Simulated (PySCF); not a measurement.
Mean harmonic wavenumber (cm⁻¹) of eight silicon and germanium compounds: PBE-D3(BJ) beside PBE0-D3(BJ), computed with PySCF for isolated molecules in the bases named; differences from unrounded values. The eight are the first of their class met in an unordered collection, after screening for sound electronic states; none was chosen by its value. Each level has its own optimised geometry.

| molecule | basis | PBE0-D3(BJ) | PBE-D3(BJ) | difference |
|---|---|---|---|---|
| CH₇ClN₂Si, SMILES NC[Si@@H](N)Cl | def2-SVP | 1351 | 1306 | -45 |
| C3H14Si3, SMILES [SiH3]C[C@H]([SiH2][SiH3])C | def2-SVP | 1221 | 1182 | -39 |
| C2H7NOSi, SMILES OC/C=N/[SiH3] | def2-SVP | 1303 | 1253 | -49 |
| ClH5SSi2, SMILES [SiH3]S[SiH2]Cl | def2-SVP | 975 | 941 | -34 |
| C2H4FNOSi, SMILES F[Si@H](C)OC#N | def2-SVP | 1136 | 1096 | -40 |
| C2H4ClFOSi, SMILES Cl[Si@H](F)CC=O | def2-SVP | 1108 | 1067 | -41 |
| Ge(H)(Cl)2(Me) (CH4Cl2Ge), SMILES [CH3][GeH]([Cl])[Cl] | def2-SVP | 1160 | 1121 | -39 |
| CH₈FNSi₂, SMILES NC[SiH2][SiH2]F | def2-SVP | 1226 | 1184 | -41 |

PBE-D3(BJ) lies below PBE0-D3(BJ) in 8 and above it in 0 of the eight; the mean signed difference is -41 and the largest -49 cm⁻¹.
